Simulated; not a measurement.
All-electron atom: Ac V in [Hg] 6p5. Calculated with a radial shooting solver on a logarithmic mesh with Libxc functionals: scalar-relativistic Kohn-Sham, r2SCAN, spin-unpolarised, spherical densities, finite nucleus; meta-GGA in the generalised Kohn-Sham scheme; Fermi nuclear charge, rms radius 5.6697 fm.

Local quantities along the radius. ELF = 1/(1 + alpha^2) is the electron localisation function; alpha = (tau - tau_W)/tau_unif compares the Pauli kinetic energy density with that of the uniform gas; 4 pi r^2 rho is in e/bohr; s = |grad rho|/(2 (3 pi^2)^(1/3) rho^(4/3)) is the reduced gradient; -r V(r) is the screened charge that the Kohn-Sham potential presents (atomic units). tau is taken from the large components.

| r (bohr) | ELF | alpha | 4 pi r^2 rho | s | -r V(r) |
|---|---|---|---|---|---|
| 0.001182 | 0.999 | 0.02307 | 23.19 | 0.8569 | 88.34 |
| 0.001576 | 0.999 | 0.02675 | 33.50 | 0.7627 | 88.10 |
| 0.002119 | 0.999 | 0.03260 | 47.66 | 0.6953 | 87.76 |
| 0.002849 | 0.998 | 0.04215 | 65.51 | 0.6540 | 87.32 |
| 0.0038 | 0.997 | 0.05814 | 85.48 | 0.6371 | 86.75 |
| 0.00511 | 0.992 | 0.08883 | 105.9 | 0.6428 | 85.98 |
| 0.00687 | 0.977 | 0.1523 | 121.6 | 0.6713 | 85.00 |
| 0.009163 | 0.922 | 0.2904 | 127.3 | 0.7144 | 83.77 |
| 0.01232 | 0.726 | 0.6149 | 121.9 | 0.7419 | 82.11 |
| 0.01656 | 0.419 | 1.177 | 113.0 | 0.6581 | 79.94 |
| 0.02209 | 0.344 | 1.380 | 116.9 | 0.4277 | 77.51 |
| 0.0297 | 0.549 | 0.9056 | 142.8 | 0.2823 | 74.41 |
| 0.03993 | 0.736 | 0.5995 | 170.5 | 0.3376 | 70.63 |
| 0.05326 | 0.662 | 0.7141 | 165.2 | 0.4544 | 66.19 |
| 0.0716 | 0.378 | 1.283 | 138.9 | 0.4162 | 60.81 |
| 0.09627 | 0.470 | 1.061 | 147.8 | 0.2084 | 54.92 |
| 0.1284 | 0.706 | 0.6459 | 164.9 | 0.2994 | 48.63 |
| 0.1726 | 0.495 | 1.010 | 123.7 | 0.4721 | 41.48 |
| 0.2321 | 0.341 | 1.391 | 99.46 | 0.2056 | 34.25 |
| 0.3096 | 0.692 | 0.6675 | 117.1 | 0.2293 | 27.71 |
| 0.4162 | 0.603 | 0.8119 | 82.04 | 0.4952 | 21.35 |
| 0.5595 | 0.313 | 1.480 | 41.87 | 0.4569 | 16.17 |
| 0.7463 | 0.622 | 0.7795 | 33.53 | 0.3604 | 12.36 |
| 1.003 | 0.546 | 0.9117 | 20.61 | 0.6013 | 9.174 |
| 1.349 | 0.367 | 1.313 | 10.29 | 0.6128 | 7.023 |
| 1.799 | 0.663 | 0.7131 | 6.096 | 0.7121 | 5.860 |
| 2.419 | 0.685 | 0.6778 | 2.235 | 1.456 | 5.145 |
| 3.252 | 0.222 | 1.874 | 0.3194 | 3.895 | 4.142 |
| 4.338 | 0.007 | 12.08 | 0.01479 | 14.09 | 4.123 |
| 5.832 | 0.000 | 224.3 | 0.0001357 | 85.15 | 4.025 |

On this mesh the ELF has minima near r = 0.019, 0.083, 0.20, 0.56, 1.3 bohr, which separate the shells, and maxima near 0.040 (0.74), 0.13 (0.71), 0.36 (0.71), 0.87 (0.65), 2.1 (0.73).

The run behind this took 0.12 s on one thread (processor not recorded).
